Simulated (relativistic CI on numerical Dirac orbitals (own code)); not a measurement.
**Cf2+ (5f10) in a crystal field**

Calculated by Dirac-Coulomb-Breit CI, separate exchange-only KLI orbitals for each configuration, model QED, valence Slater integrals scaled by 0.85, one configuration in a parametric crystal field (own radial code).

Field parameters in Wybourne normalisation; cubic f-shell fields have B⁴₄ = √(5/14) B⁴₀ and B⁶₄ = −√(7/2) B⁶₀. The field is a parameter set, without covalency.

S is read from ⟨S²⟩ = S(S + 1).

Powder χT (cm³ K mol⁻¹) by Van Vleck's formula, with temperature-independent terms:

```
                                                                            Field    2 K   5 K  10 K  20 K  50 K  100 K  200 K  300 K
D3d, B20 = -1780, B40 = -2920, B43 = 1350, B60 = 1080, B63 = 320, B66 = -150 cm⁻¹   3.54  4.42  5.89  8.32  11.1   12.1   12.9   13.1
D3d, B20 = 3250, B40 = -1410, B43 = -1160, B60 = -450, B63 = 20, B66 = -1100 cm⁻¹   8.12  8.48  9.05  9.94  11.5   12.5     13   13.2
                          D3h, B20 = 1320, B40 = 130, B60 = -380, B66 = -140 cm⁻¹   9.35  9.75  10.4  11.5  12.8   13.2   13.3   13.4
                        D3h, B20 = -440, B40 = -450, B60 = -1100, B66 = 1160 cm⁻¹  0.915  2.29  4.47  7.34  10.3   11.9   12.8   13.1
                                                   Oh, B40 = 1460, B60 = 620 cm⁻¹   1.54  3.83  6.95  9.56  11.1   11.9   12.8   13.1
                                                   Oh, B40 = 1320, B60 = 350 cm⁻¹   2.28  5.53  8.74  10.6  11.8   12.6   13.1   13.3
```

(1) For Oh, B40 = 1320, B60 = 350 cm⁻¹: what effective moment follows at 300 K?

Answers

(1) μ_eff = √(8χT) = 10.30 μB. The LS value g√(J(J + 1)) of the free ion's ⁵I8 level is 10.61 μB. The level holds only 78 % of that term, so intermediate coupling accounts for much of any difference.
